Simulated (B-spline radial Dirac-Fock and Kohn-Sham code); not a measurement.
# Fr⁺: non-radiative channels of the 2p1/2 vacancy

System: Fr⁺, [Xe] 4f14 5d10 6s2 6p6.

The run's input, task.json:

```json
{"items": [{
  "Z": 87,
  "q": 1,
  "cfg": [[1, 0, 2], [2, 0, 2], [2, 1, 6], [3, 0, 2], [3, 1, 6], [3, 2, 10], [4, 0, 2], [4, 1, 6], [4, 2, 10], [4, 3, 14], [5, 0, 2], [5, 1, 6], [5, 2, 10], [6, 0, 2], [6, 1, 6]],
  "A": 223,
  "rrms": 5.6951,
  "do": ["binding", "quiet", "decay"],
  "holes": ["K", "L1", "L2", "L3", "M1", "M2", "M3", "M4", "M5", "N1", "N2", "N3", "N4", "N5", "N6", "N7"]
}]}
```

Run with: `python xray_run.py task.json out`

Level of theory: a relativistic independent-particle model: LDA orbitals of the hole state, radiative multipoles to third order, Auger rates from the Coulomb interaction with a continuum orbital, Dirac-Fock energies; an atomic code on a B-spline grid. Kinetic energies are configuration averages from the vacuum level; the two-hole energies are estimated from single-hole states.

| transition | kinetic energy (eV) | width (meV) | share (%) |
| --- | --- | --- | --- |
| L2-L3N2 | 1802.3 | 232 | 6.0 |
| L2-L3N4 | 2212.8 | 274 | 7.1 |
| L2-M1M2 | 8838.2 | 127 | 3.3 |
| L2-M2M2 | 9150.5 | 124 | 3.2 |
| L2-M2M3 | 9822.7 | 326 | 8.4 |
| L2-M2M4 | 10354.9 | 154 | 4.0 |
| L2-M2M5 | 10480.8 | 234 | 6.1 |
| L2-M3M4 | 11009.8 | 189 | 4.9 |
| L2-M4M4 | 11531.8 | 142 | 3.7 |
| L2-M4M5 | 11666.6 | 582 | 15.1 |

The listed channels hold 62 % of the non-radiative rate. Summed by principal shells, of 3.87 eV in all: LMM 50.7 %, LMN 21.2 %, LLN 17.7 %, LMO 3.7 %, LLO 3.1 %, LNN 2.1 %.

Values without a named source are computed, but for edge energies of neutral atoms, which are taken from tables.
